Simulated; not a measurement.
Starting geometry of a relaxation: HfH2Cl2, start shape: square planar, trans Cl/H, Cl/H.

```xyz
5

Hf    -0.1418    -0.1418     0.0000
Cl     2.6238    -0.1418     0.0000
Cl    -0.1418     2.6238     0.0000
H     -2.1985    -0.1418     0.0000
H     -0.1418    -2.1985     0.0000
```
Charge 0, spin multiplicity 1.

Does this structure survive relaxation with B3LYP (VWN5)/def2-TZVP with def2 ECPs, restricted as run, and what comes out?

After 7 energy evaluations the energy has fallen by 41.6 kcal/mol and the intended bonds are there, in a shape that is four-coordinate with largest angles of 159° and 159°, trans Cl/H, Cl/H. The end point (C2v): saddle of order 2, 767i, 242i cm⁻¹. The lowest imaginary mode moves mainly H4, H5. The symmetry of the start probably held the run here.
Pushed off the saddle, the structure relaxes by a further 52.2 kcal/mol and now the bonds are those of the previous point, in a shape that is tetrahedral (now against before: Cl–Hf 2.34 against 2.39 Å; sorted bond angles differing by up to 51°). The end point (C2v): minimum.

Final geometry:
```xyz
5

Hf    -0.0353    -0.0352     0.0002
Cl     2.1314    -0.4778     0.7611
Cl    -0.4766     2.1319    -0.7605
H     -1.2083    -0.4122     1.3663
H     -0.4114    -1.2069    -1.3671
```

Spin–orbit coupling is left out, which matters for heavy atoms. Bonds are judged by distance (1.2 times the sum of covalent radii, 1.32 for bridging hydrogen, 1.5 where pieces are held stiffly; atoms across a flat four-ring of two O, N, S or halogen bridges, and doubly bridged s-block atoms, are not joined).
